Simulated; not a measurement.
Rb I, configuration [Ar] 3d10 4s2 4p5 5s1 6s1 (not the ground configuration). Method: Dirac Kohn-Sham, PBEsol, spin-unpolarised, spherical densities, point nucleus; open shells are shared between the two j in proportion to 2j + 1; computed with a radial shooting solver on a logarithmic mesh with Libxc functionals.

Unscreened Slater integrals over Kohn-Sham orbitals (cm^-1). Large and small components are both included. Empty in this configuration: 5p1/2.

integral,value
"F0(6s1/2,6s1/2)",18876
"F0(6s1/2,5s1/2)",23460
"G0(6s1/2,5s1/2)",1271.6
"F0(6s1/2,4p3/2)",25023
"G1(6s1/2,4p3/2)",625.19
"F0(6s1/2,4p1/2)",25042
"G1(6s1/2,4p1/2)",603.70
"F0(6s1/2,5p1/2)",22599
"G1(6s1/2,5p1/2)",3215.5
"F0(5s1/2,5s1/2)",48016
"F0(5s1/2,4p3/2)",60297
"G1(5s1/2,4p3/2)",4831.4
"F0(5s1/2,4p1/2)",60432
"G1(5s1/2,4p1/2)",4608.8
"F0(5s1/2,5p1/2)",40766
"G1(5s1/2,5p1/2)",24772
"F0(4p3/2,4p3/2)",118950
"F2(4p3/2,4p3/2)",62353
"F0(4p3/2,4p1/2)",120130
"G2(4p3/2,4p1/2)",62906
"F0(4p3/2,5p1/2)",47127
"G2(4p3/2,5p1/2)",2558.2
"F0(4p1/2,4p1/2)",121360
"F0(4p1/2,5p1/2)",47206
"G0(4p1/2,5p1/2)",2027.4
"F0(5p1/2,5p1/2)",36241

The run behind this took 0.13 s (wall time) on one thread (processor not recorded).
